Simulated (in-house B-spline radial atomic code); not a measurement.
Whole-atom quantities along the 46-electron series, configuration [Kr] 4d10. Computed with a radial B-spline atomic code at the basis-set limit: non-relativistic Hartree-Fock, average of the configuration, point nuclei.

This level leaves out relativity, spin-orbit splitting included, which matters for heavy ions.

| ion | Z | E/Z² (Eh) | Σ<r²> (bohr²) | n(0)/Z³ (bohr⁻³) | Lamb diamagnetic shielding (ppm) | repulsion over attraction |
| --- | --- | --- | --- | --- | --- | --- |
| U46+ | 92 | -2.8708 | 2.7042 | 0.72169 | 10385.2 | 0.097154 |
| Np47+ | 93 | -2.8775 | 2.6261 | 0.72196 | 10511.8 | 0.096238 |
| Pu48+ | 94 | -2.884 | 2.5514 | 0.72222 | 10638.3 | 0.095339 |
| Am49+ | 95 | ? | ? | ? | ? | ? |
| Cm50+ | 96 | ? | ? | ? | ? | ? |
| Bk51+ | 97 | -2.9028 | 2.3457 | 0.72297 | 11018 | 0.092734 |

**Question.** Fill in the row of Am49+.

**Answer.** E/Z² (Eh): -2.8904; Σ<r²> (bohr²): 2.4799; n(0)/Z³ (bohr⁻³): 0.72247; Lamb diamagnetic shielding (ppm): 10764.9; repulsion over attraction: 0.094456.

**Question.** Fill in the row of Cm50+.

**Answer.** E/Z² (Eh): -2.8967; Σ<r²> (bohr²): 2.4113; n(0)/Z³ (bohr⁻³): 0.72272; Lamb diamagnetic shielding (ppm): 10891.4; repulsion over attraction: 0.093587.

**Question.** With what power of Z does the column «Σ<r²> (bohr²)» change over this range?

**Answer.** A fit of the logarithm of its size against log Z from Z = 92 to 97 has slope -2.69. Unscreened non-relativistic hydrogenic orbitals would give -2.

Timing: 6 timed runs behind this took 0.04 to 0.07 s of wall time each (median 0.06 s), on one thread (processor not recorded).
